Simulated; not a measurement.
A set of 12 reactions (substitution), with CCSD(T)/CBS values in kJ/mol:

```
                                                             reaction     ΔE
                        `CNC(C)=N` + `CB(N)Cl` → `CNB(C)Cl` + `CNC=N`   58.4
                            `C[Se]CC=S` + `CCS` → `CCSC=S` + `C[Se]C`   -8.3
`C[SiH](F)C=N` + `C[NH][InH][OH]` → `C[N](C)[InH][OH]` + `N=C[SiH2]F`   77.2
                          `CC(S)N[SiH3]` + NH₃ → `CC(N)N[SiH3]` + H₂S   16.1
                                    `O=CCOCO` + H–F → `O=CF` + `COCO`  -10.1
                                `[SiH3]C1BN1` + NH₃ → `NC1BN1` + SiH₄   49.5
                                       `COBCS` + HCl → `COBCCl` + H₂S   17.2
            `CB(Cl)CF` + `N[SiH2][AlH2]` → `CN[SiH2][AlH2]` + `FCBCl`  104.9
                               `C=CCC#N` + H₂Se → `N#CC[SeH]` + `C=C`   30.1
                                    `BCC(F)S` + H₂S → `FC(S)S` + `BC`   37.8
   `C[Si]1(Cl)CN1` + `C=C([SiH3])S` → `C=C([SiH3])SC` + `Cl[SiH]1CN1`   54.0
              `OC(O)O[SiH3]` + `N[SiH3]` → `OC(O)N[SiH3]` + `O[SiH3]`    3.7
```

Gas-phase electronic energies from the program, PBE0-D4/def2-TZVP geometries. CBS: MP2 limit from def2 TZ/QZ plus the TZ coupled-cluster correction, frozen cores. This one scheme is used for every species. DFT in def2-TZVPP. B3LYP here is the variant with VWN-RPA as its local correlation; programs differ in this. def2 core potentials past Kr. For In, Se outer-core shells are correlated without core-valence functions, which leaves a few kJ/mol of doubt a bond. Scalar relativity is left out up to krypton. Each species was taken in one conformer, which may not be the lowest. Close contacts that the SMILES don't draw, and that count in the energies: S···B 2.15 Å in `BCC(F)S`.

Give the mean, mean absolute and largest difference (level minus CCSD(T)/CBS, kJ/mol) for: PBE-D4, r2SCAN-D4, PBE0-D4, B3LYP-D4, ωB97M-V, r2SCAN, MP2/def2-TZVPP, SCS-MP2/def2-TZVPP, CCSD/def2-TZVPP, CCSD(T)/def2-TZVPP, HF/def2-QZVPP, SCS-MP2/def2-QZVPP, MP2/CBS(def2), CCSD/CBS(def2). (Estimate.)

The calculation gave: 
```tsv
level	mean	mean absolute	largest
PBE-D4	-2.6	5.5	-15.8
r2SCAN-D4	-1.1	4.8	-17.7
PBE0-D4	-0.8	3.8	10.6
B3LYP-D4	-4.1	4.6	-13.9
ωB97M-V	-0.6	3.3	-11.6
r2SCAN	-1.5	5.0	-19.3
MP2/def2-TZVPP	0.7	2.5	8.5
SCS-MP2/def2-TZVPP	-2.5	2.5	-7.9
CCSD/def2-TZVPP	-1.4	2.7	-7.7
CCSD(T)/def2-TZVPP	-1.0	2.5	-5.7
HF/def2-QZVPP	-7.1	9.9	-41.4
SCS-MP2/def2-QZVPP	-1.8	1.9	-4.5
MP2/CBS(def2)	1.7	2.8	6.4
CCSD/CBS(def2)	-0.4	1.5	-6.4
```

The largest T1 diagnostic in the set is 0.016, for `C[N](C)[InH][OH]` (customary mark 0.02).

CCSD(T)/CBS is a level of theory with its own doubt, and the functionals carry their triple-zeta basis error, so these figures describe this set and don't rank the functionals.

Wall-clock times of runs on species here (2 to 15 atoms): PBE-D4/def2-TZVPP single point (45 runs), 0.2 to 3.7 s each on 2 to 4 threads, plus one NVIDIA H100 GPU for one of the runs; r2SCAN-D4/def2-TZVPP single point (45 runs), 0.45 to 7.5 s each on 2 to 4 threads, plus one NVIDIA H100 GPU for one of the runs; MP2/def2-QZVPP single point (32 runs), 3.2 to 45 s each on 2 to 4 threads, plus one NVIDIA H100 GPU for one of the runs; CCSD(T)/def2-TZVPP single point (45 runs), 0.25 s to 18 min each on 2 to 4 threads, plus one NVIDIA H100 GPU for 4 of the runs. They ran on various AMD EPYC, Arm Neoverse and Intel Xeon processors (where recorded). Some hosts and some GPUs were shared, and the program was a development build.
